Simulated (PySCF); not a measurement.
PySCF job for Ga(F)(Me)2(OH2) (C2H8FGaO), SMILES O.[CH3][Ga]([F])[CH3] (of its parts, which are bonded in the computed structure), neutral, multiplicity 1, TDA-CAM-B3LYP/def2-SVPD. The structure is a stationary point at PBE0-D3(BJ)/def2-SVP.

```python
import numpy as np
from pyscf import gto, scf, dft, tdscf

mol = gto.M(
    atom='''
    Ga    0.10742041    0.22198792    0.07268119
    F     0.98489302   -0.79900701   -1.16510204
    C     0.73578394   -0.16613878    1.89210359
    H     1.12450789   -1.19355296    1.96305420
    H    -0.06541586   -0.03711004    2.63669191
    H     1.55411261    0.51673318    2.16911097
    C    -0.73700130    1.78882086   -0.73609844
    H    -1.44002031    2.27952093   -0.04661116
    H    -1.28276947    1.49344828   -1.64427578
    H     0.02839857    2.52601758   -1.02415857
    O    -1.27941325   -1.40571612   -0.28428858
    H    -1.28333373   -2.05589698    0.42933129
    H    -0.58693955   -1.71008620   -0.91206364
    ''',
    basis='def2-SVPD',
    charge=0,
    spin=0,
    max_memory=1600,
    verbose=4,
)
mf = dft.RKS(mol, xc='cam-b3lyp').density_fit(auxbasis='def2-universal-jkfit')
mf.grids.level = 3
mf.conv_tol = 1e-9
mf.max_cycle = 100
mf.kernel()
mf.grids = dft.Grids(mol).set(level=1).build(with_non0tab=True)  # coarser grid for the response kernel
td = tdscf.TDA(mf)
td.singlet = True
td.nstates = 10
td.conv_tol = 1e-4
td.positive_eig_threshold = 1e-6
td.kernel(x0=td.get_init_guess(mf, 15))
td.analyze()
tt = tdscf.TDA(mf)
tt.singlet = False
tt.nstates = 4
tt.conv_tol = 1e-4
tt.positive_eig_threshold = 1e-6
tt.kernel(x0=tt.get_init_guess(mf, 9))
tt.analyze(verbose=3)
```

Log of the run:

```
PySCF version 2.14.0

[INPUT] verbose = 4
[INPUT] num. atoms = 13
[INPUT] num. electrons = 68
[INPUT] charge = 0
[INPUT] spin (= nelec alpha-beta = 2S) = 0
[INPUT] symmetry False subgroup None
[INPUT] Mole.unit = angstrom
[INPUT] Symbol           X                Y                Z      unit          X                Y                Z       unit  Magmom
[INPUT]  1 Ga     0.107420410000   0.221987920000   0.072681190000 AA    0.202995155088   0.419496371762   0.137347543507 Bohr   0.0
[INPUT]  2 F      0.984893020000  -0.799007010000  -1.165102040000 AA    1.861178069796  -1.509904420508  -2.201723762772 Bohr   0.0
[INPUT]  3 C      0.735783940000  -0.166138780000   1.892103590000 AA    1.390430133453  -0.313956792869   3.575557584406 Bohr   0.0
[INPUT]  4 H      1.124507890000  -1.193552960000   1.963054200000 AA    2.125011937013  -2.255488209564   3.709634805677 Bohr   0.0
[INPUT]  5 H     -0.065415860000  -0.037110040000   2.636691910000 AA   -0.123618059603  -0.070127812072   4.982625584756 Bohr   0.0
[INPUT]  6 H      1.554112610000   0.516733180000   2.169110970000 AA    2.936847199633   0.976484189676   4.099025667090 Bohr   0.0
[INPUT]  7 C     -0.737001300000   1.788820860000  -0.736098440000 AA   -1.392730610448   3.380381511309  -1.391024452320 Bohr   0.0
[INPUT]  8 H     -1.440020310000   2.279520930000  -0.046611160000 AA   -2.721243999711   4.307670252914  -0.088082326748 Bohr   0.0
[INPUT]  9 H     -1.282769470000   1.493448280000  -1.644275780000 AA   -2.424082979253   2.822208230403  -3.107230897456 Bohr   0.0
[INPUT] 10 H      0.028398570000   2.526017580000  -1.024158570000 AA    0.053665519629   4.773481412037  -1.935379205426 Bohr   0.0
[INPUT] 11 O     -1.279413250000  -1.405716120000  -0.284288580000 AA   -2.417740642640  -2.656418475686  -0.537227556542 Bohr   0.0
[INPUT] 12 H     -1.283333730000  -2.055896980000   0.429331290000 AA   -2.425149276117  -3.885082232520   0.811318554806 Bohr   0.0
[INPUT] 13 H     -0.586939550000  -1.710086200000  -0.912063640000 AA   -1.109155001175  -3.231594567398  -1.723550487774 Bohr   0.0

nuclear repulsion = 406.09808001548
number of shells = 80
number of NR pGTOs = 286
number of NR cGTOs = 188
basis = def2-SVPD
ecp = {}


[settings echo left out]
init E= -2180.03212558818
  HOMO = -0.319099706917723  LUMO = -0.03416325182853  gap/eV = 7.75352
cycle= 1 E= -2180.48254089456  delta_E= -0.45  |g|= 0.923  |ddm|= 4.02
  HOMO = -0.251567151269022  LUMO = 0.0142744604796583  gap/eV = 7.23392
cycle= 2 E= -2180.40397516488  delta_E= 0.0786  |g|= 1.22  |ddm|= 1.91
  HOMO = -0.325449222375508  LUMO = 0.00659502164953096  gap/eV = 9.03538
cycle= 3 E= -2180.62648172291  delta_E= -0.223  |g|= 0.105  |ddm|= 0.992
  HOMO = -0.335506450030911  LUMO = 0.00732443700750718  gap/eV = 9.32890
cycle= 4 E= -2180.62831661294  delta_E= -0.00183  |g|= 0.0424  |ddm|= 0.127
  HOMO = -0.33441129330198  LUMO = 0.00861732579512786  gap/eV = 9.33428
cycle= 5 E= -2180.62862508493  delta_E= -0.000308  |g|= 0.0097  |ddm|= 0.0404
  HOMO = -0.333225098619812  LUMO = 0.00852074959333837  gap/eV = 9.29938
cycle= 6 E= -2180.62864195911  delta_E= -1.69e-05  |g|= 0.00307  |ddm|= 0.0115
  HOMO = -0.3336425389356  LUMO = 0.0084588726711754  gap/eV = 9.30905
cycle= 7 E= -2180.62864426759  delta_E= -2.31e-06  |g|= 0.00065  |ddm|= 0.0046
  HOMO = -0.333668219054975  LUMO = 0.00844525353023062  gap/eV = 9.30938
cycle= 8 E= -2180.6286443429  delta_E= -7.53e-08  |g|= 0.000335  |ddm|= 0.00107
  HOMO = -0.333649716282932  LUMO = 0.00845012203813145  gap/eV = 9.30901
cycle= 9 E= -2180.62864435954  delta_E= -1.66e-08  |g|= 2.81e-05  |ddm|= 0.000361
  HOMO = -0.333650802006659  LUMO = 0.00844899139121047  gap/eV = 9.30901
cycle= 10 E= -2180.62864435993  delta_E= -3.86e-10  |g|= 6.8e-06  |ddm|= 8.37e-05
  HOMO = -0.333650704074552  LUMO = 0.00844935366397959  gap/eV = 9.30902
Extra cycle  E= -2180.62864435994  delta_E= -1.27e-11  |g|= 3.41e-06  |ddm|= 1.87e-05
converged SCF energy = -2180.62864435994
tot grids = 48032
Overwritten attributes  positive_eig_threshold  of <class 'pyscf.tdscf.rks.TDA'>


******** <class 'pyscf.tdscf.rks.TDA'> for <class 'pyscf.df.df_jk.DFRKS'> ********
nstates = 10 singlet
deg_eia_thresh = 1.000e-03
wfnsym = None
conv_tol = 0.0001
eigh lindep = 1e-12
eigh level_shift = 0
eigh max_cycle = 100


Excitation energies (eV)
[6.69597099 7.04875882 7.78760375 8.01221043 8.46560571 8.70391009
 8.7821791  8.87540344 8.96875618 9.12111701]

** Singlet excitation energies and oscillator strengths **
Excited State   1:      6.69597 eV    185.16 nm  f=0.0970
      34 -> 35       -0.68779
Excited State   2:      7.04876 eV    175.90 nm  f=0.0488
      34 -> 36       -0.61627
      34 -> 37       -0.27623
      34 -> 42        0.10553
Excited State   3:      7.78760 eV    159.21 nm  f=0.0414
      33 -> 35       -0.18998
      34 -> 36        0.27312
      34 -> 37       -0.59092
      34 -> 40       -0.10163
Excited State   4:      8.01221 eV    154.74 nm  f=0.0707
      33 -> 35        0.47205
      34 -> 37       -0.12202
      34 -> 38       -0.45734
Excited State   5:      8.46561 eV    146.46 nm  f=0.0604
      32 -> 35       -0.29070
      33 -> 35       -0.35078
      33 -> 36       -0.17637
      34 -> 38       -0.43355
Excited State   6:      8.70391 eV    142.45 nm  f=0.0379
      32 -> 35        0.31898
      33 -> 35       -0.22276
      33 -> 36        0.26513
      34 -> 38       -0.15183
      34 -> 39        0.31519
      34 -> 40       -0.26680
Excited State   7:      8.78218 eV    141.18 nm  f=0.0019
      32 -> 35       -0.44433
      33 -> 35        0.18864
      33 -> 36        0.27486
      33 -> 37        0.12152
      34 -> 38        0.11285
      34 -> 39        0.18966
      34 -> 40       -0.24675
Excited State   8:      8.87540 eV    139.69 nm  f=0.0159
      33 -> 36        0.40846
      33 -> 37        0.17517
      34 -> 38       -0.16146
      34 -> 39       -0.13298
      34 -> 40        0.40844
      34 -> 41       -0.12800
      34 -> 42       -0.11126
Excited State   9:      8.96876 eV    138.24 nm  f=0.0108
      31 -> 35       -0.23448
      33 -> 36       -0.13102
      34 -> 39        0.46512
      34 -> 40        0.30712
      34 -> 42        0.22256
      34 -> 44       -0.12976
Excited State  10:      9.12112 eV    135.93 nm  f=0.0917
      31 -> 35        0.10175
      33 -> 36       -0.12068
      33 -> 38       -0.10545
      34 -> 36       -0.10212
      34 -> 37       -0.10149
      34 -> 39        0.19109
      34 -> 40        0.16926
      34 -> 41        0.10487
      34 -> 42       -0.51806
      34 -> 43       -0.13294
      34 -> 44        0.16547
      34 -> 45        0.12042

** Transition electric dipole moments (AU) **
state          X           Y           Z        Dip. S.      Osc.
  1        -0.3343      0.3776     -0.5807      0.5916      0.0970
  2         0.2107     -0.3015      0.3835      0.2824      0.0488
  3        -0.1066      0.4088     -0.1966      0.2171      0.0414
  4        -0.1278     -0.4705     -0.3500      0.3602      0.0707
  5         0.4072      0.3421      0.0925      0.2914      0.0604
  6        -0.2861      0.0243      0.3084      0.1776      0.0379
  7         0.0856     -0.0106      0.0400      0.0090      0.0019
  8        -0.2166     -0.0197      0.1608      0.0732      0.0159
  9         0.2047     -0.0714     -0.0458      0.0491      0.0108
 10         0.3603     -0.3311      0.4137      0.4106      0.0917

** Transition velocity dipole moments (imaginary part, AU) **
state          X           Y           Z        Dip. S.      Osc.
  1        -0.0826      0.0908     -0.1451      0.0361      0.0979
  2         0.0459     -0.0725      0.0857      0.0147      0.0378
  3        -0.0251      0.1061     -0.0401      0.0135      0.0315
  4        -0.0306     -0.1393     -0.0966      0.0297      0.0672
  5         0.1112      0.0863      0.0413      0.0215      0.0461
  6        -0.0606      0.0077      0.1006      0.0139      0.0289
  7         0.0814      0.0114      0.0013      0.0067      0.0139
  8        -0.0284      0.0180      0.0255      0.0018      0.0036
  9         0.0482     -0.0190     -0.0075      0.0027      0.0055
 10         0.1043     -0.1095      0.1375      0.0418      0.0831

** Transition magnetic dipole moments (imaginary part, AU) **
state          X           Y           Z
  1        -0.0995      0.0862      0.1179
  2        -0.2719      0.6446      0.6123
  3         0.4840      0.4830      0.0615
  4         0.3027      0.1711      0.0633
  5         0.1880     -0.0332     -0.2994
  6         0.2319      0.2145     -0.0090
  7        -0.1262      0.2875     -0.6858
  8        -0.3129      0.2209     -0.4460
  9         0.2470      0.1557      0.0091
 10         0.1140     -0.3621     -0.1084


******** <class 'pyscf.tdscf.rks.TDA'> for <class 'pyscf.df.df_jk.DFRKS'> ********
nstates = 4 triplet
deg_eia_thresh = 1.000e-03
wfnsym = None
conv_tol = 0.0001
eigh lindep = 1e-12
eigh level_shift = 0
eigh max_cycle = 100


Excitation energies (eV)
[6.35909809 6.73475165 7.56850836 7.75767527]

** Triplet excitation energies and oscillator strengths **
Excited State   1:      6.35910 eV    194.97 nm  f=0.0000
Excited State   2:      6.73475 eV    184.10 nm  f=0.0000
Excited State   3:      7.56851 eV    163.82 nm  f=0.0000
Excited State   4:      7.75768 eV    159.82 nm  f=0.0000
```

The calculation finished and met its thresholds.
